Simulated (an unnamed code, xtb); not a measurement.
Isomers of C3H9FSSi2 in order of energy

7 gas-phase structures of C3H9FSSi2, from a drawn sample of its isomers (lower ones may exist). Each was relaxed with GFN2-xTB; where two conformers were screened, the lower at r2SCAN-D4/def2-SVP//GFN2-xTB is listed:

A. `C=C(F)C[SiH2]S[SiH3]`, a singlet
B. `F[Si@H]1C[C@@H](S[SiH3])C1`, a singlet
C. `F[SiH2][SiH2]SC1CC1`, a singlet
D. `FC/C=C\[SiH2]S[SiH3]`, a singlet
E. `F[C@@H]1C[C@@H]1[SiH2]S[SiH3]`, a singlet
F. `C=C[Si@](C)(F)S[SiH3]`, a singlet
G. `F/C=C\C[SiH2]S[SiH3]`, a singlet

**Question.** Which do you expect lowest at r2SCAN-D4/def2-SVP//GFN2-xTB, and how would the others follow?

**Answer.** Calculated order at r2SCAN-D4/def2-SVP//GFN2-xTB: F (0.0), B (31.0), C (46.3), A (51.1), G (54.6), D (57.1), E (58.6) kcal/mol.

Energies above the lowest of each column, in kcal/mol; the last columns are at r2SCAN-D4/def2-SVP geometries and were run for some of them only (a dash: not run or not comparable):

```
structure  GFN2-xTB  HF/STO-3G  r2SCAN-D4/def2-SVP//GFN2-xTB  r2SCAN-D4/def2-SVP  CCSD(T)/def2-SVP + ΔMP2/def2-TZVPP
        F       0.0        0.0                           0.0                 0.0                                 0.0
        B       1.6        3.8                          31.0                29.4                                31.3
        C       5.2       26.7                          46.3                   –                                   –
        A      23.0       23.9                          51.1                   –                                   –
        G      26.0       25.9                          54.6                   –                                   –
        D      28.8       32.4                          57.1                   –                                   –
        E      21.6       23.3                          58.6                   –                                   –
```

Every level run on F puts it lowest or level with the lowest. Some further structures that were screened fall inside this span and aren't listed. Flexible structures stand in one conformer each, not always the lowest. Frequencies (GFN2-xTB) were run for B, F alone. ΔMP2 is the change of the MP2 energy from the smaller to the larger basis.

Over these structures GFN2-xTB departs from r2SCAN-D4/def2-SVP//GFN2-xTB by 7.9 kcal/mol on average once a common shift is removed. The r2SCAN-D4/def2-SVP//GFN2-xTB energy: about 2.5 s on a shared host (unnamed code, xtb 6.7.1).

Hardware used for the timed runs behind this: 4 threads of Arm Neoverse V1. The machines were shared with other jobs. The unnamed code was a development build.
